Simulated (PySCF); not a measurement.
I2Pb (SMILES [I][Pb][I]), singlet, at a GFN2-xTB geometry (such geometries of metal compounds can be far from the true shape) (core potentials on I, Pb); M06L/def2-SVP run with PySCF.

This input is right and runs as meant.

Input for PySCF:
```python
from pyscf import gto, scf, dft

mol = gto.Mole()
mol.atom = '''
    Pb   -0.00852880   -0.00721361    0.96279553
    I     1.06067820   -1.86389256   -0.74947342
    I    -1.04748270    1.87505324   -0.74013476
'''
mol.basis = 'def2-svp'
mol.ecp = {'I': 'def2-svp', 'Pb': 'def2-svp'}
mol.verbose = 4
mol.build()

mf = dft.RKS(mol)
mf.xc = 'm06l'
mf.kernel()
```

It converges to -788.84518 Eh.

Edit:
```diff
 mol.ecp = {'I': 'def2-svp', 'Pb': 'def2-svp'}
+mol.max_memory = 4
 mol.build()
```

Task: What does the program do after this edit?

Result: max_memory was typed in GB, but PySCF reads MB. The program accepts it and gives the same energy as the correct input, -788.84518 Eh, so here the slip does no harm.

Edit:
```diff
 mol.basis = 'def2-svp'
-mol.ecp = {'I': 'def2-svp', 'Pb': 'def2-svp'}
 mol.build()
```

Task: What does the program do after this edit?

Result: The core potential that belongs to the basis was left out. The run stops with an error: `RuntimeError: Failed to assign mo_occ. Nocc (94) > Nmo (78)`.

Edit:
```diff
 mf = dft.RKS(mol)
-mf.xc = 'm06l'
+mf.xc = 'm066l'
 mf.kernel()
```

Task: Predict the outcome of the edited job.

Result: The functional is misspelt as m066l. The program stops before any SCF cycle: `KeyError: "LibXCFunctional: name 'M066L' not found."`.

Edit:
```diff
-    I     1.06067820   -1.86389256   -0.74947342
+Ix     1.06067820   -1.86389256   -0.74947342
```

Task: Predict the outcome of the edited job.

Result: The element symbol of atom 2 was typed as Ix. The program stops before any SCF cycle: `RuntimeError: Unsupported atom symbol IX`.

Edit:
```diff
 mf.xc = 'm06l'
+mf.max_cycle = 3
 mf.kernel()
```

Task: What does the program do after this edit?

Result: max_cycle is too small for the SCF. The run doesn't converge: `SCF not converged.`.
